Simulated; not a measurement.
Reactions of C$_{2}$H$_{7}$BClN, SMILES `CB(Cl)CN`.

Isolated molecules relaxed with PBE0-D4/def2-TZVP; ΔE leaves out vibrations. CCSD(T)/CBS is the MP2 limit (def2-TZVPP, def2-QZVPP) plus CCSD(T) − MP2 in def2-TZVPP, frozen cores. This one scheme is used for every species. Functionals use def2-TZVPP. Open shells (•) are unrestricted, without spin–orbit coupling. Each species was taken in one conformer, which may not be the lowest.

| reaction | PBE0-D4 (kJ/mol) | ωB97M-V (kJ/mol) | HF/CBS(def2) (kJ/mol) | MP2/CBS(def2) (kJ/mol) |
| --- | --- | --- | --- | --- |
| `CB(Cl)CN` + H₂ → `CBCN` + HCl | 89 | 88 | 63 | 97 |
| `CB(Cl)CN` → `[CH2]` (triplet) + `CB(N)Cl` | 270 | 273 | 119 | 279 |
| `CB(Cl)CN` + CH₄ → `CB(C)CN` + HCl | 105 | 104 | 106 | 108 |
| `CB(Cl)CN` + `CCO` → `CCOB(C)Cl` + CH₃NH₂ | -137 | -142 | -152 | -143 |
| `CB(Cl)CN` + `[SiH3]N[SiH3]` → `CB(Cl)N([SiH3])[SiH3]` + CH₃NH₂ | -104 | -105 | -94 | -110 |
| `CB(Cl)CN` + `O[SiH2]N[SiH2]Cl` → `CN([SiH2]O)[SiH2]Cl` + `NCBCl` | 99 | 100 | 101 | 103 |
| `CB(Cl)CN` + H₂ → `NCBCl` + CH₄ | -14 | -14 | -38 | -10 |
| `CB(Cl)CN` → `C[B]Cl`• + `[CH2]N`• | 392 | 412 | 294 | 424 |
| `CB(Cl)CN` + HCl → `CB(Cl)Cl` + CH₃NH₂ | -81 | -81 | -89 | -85 |
| `CB(Cl)CN` + H₂O → `CB(O)CN` + HCl | -30 | -35 | -41 | -24 |

(1) Give the CCSD(T)/CBS values in the same order. (Best estimate.)

Largest T1 diagnostic: 0.016, for `[CH2]N`•.

## Answers

(1) Computed: 87, 270, 103, -142, -107, 100, -14, 409, -81, -31 kJ/mol.

Wall times of runs on species here (2 to 15 atoms): PBE0-D4/def2-TZVPP single point (21 runs), 0.05 to 25 s each on 2 to 4 threads, plus one NVIDIA H100 GPU for 3 of the runs; PBE0-D4/def2-TZVP vibrational analysis (16 runs), 0.15 s to 5.3 min each on 2 to 4 threads, plus one NVIDIA H100 GPU for one of the runs. They ran on various AMD EPYC, Arm Neoverse and Intel Xeon processors (where recorded). Some hosts and some GPUs were shared, so the times are rough. The program was a development build.
